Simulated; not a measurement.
Results of a calculation; reference values are marked as such.
Polarisability of neutral rutherfordium, [Rn] 5f14 6d2 7s2, at imaginary frequency. Level of theory: non-relativistic Kohn-Sham, LB94 model potential, spin-polarised, spherical densities, point nucleus; open shells are filled with parallel spins first (spin-orbit coupling, left out, can overturn this in heavy ions); relativity is left out, which matters for an element this heavy (a radial shooting solver on a logarithmic mesh with Libxc functionals). Response by self-consistent Sternheimer equations with the Hartree and adiabatic LDA kernel.

| w (hartree) | alpha1(iw) (bohr^3) |
|---|---|
| 0.00266 | 118.5 |
| 0.0143 | 117.3 |
| 0.0360 | 111.3 |
| 0.0697 | 95.95 |
| 0.118 | 72.41 |
| 0.186 | 48.73 |
| 0.280 | 30.97 |
| 0.413 | 19.51 |
| 0.605 | 12.40 |
| 0.892 | 7.872 |
| 1.35 | 4.845 |
| 2.12 | 2.767 |
| 3.59 | 1.390 |
| 6.94 | 0.5454 |
| 17.5 | 0.1249 |

Static values: alpha1 = 118.5 bohr^3 (17.56 angstrom^3; uncoupled 237.6). C6 = 1694, triple-dipole C9 = 140800 atomic units. One-pole (London) frequency 4 C6 / (3 alpha1^2) = 0.161 hartree, against 0.243 for minus the highest occupied eigenvalue. Recommended static value: 112 bohr^3 (Schwerdtfeger and Nagle, 2023 table).

Run time: the calculation behind this took 2.9 s on one thread (processor not recorded).
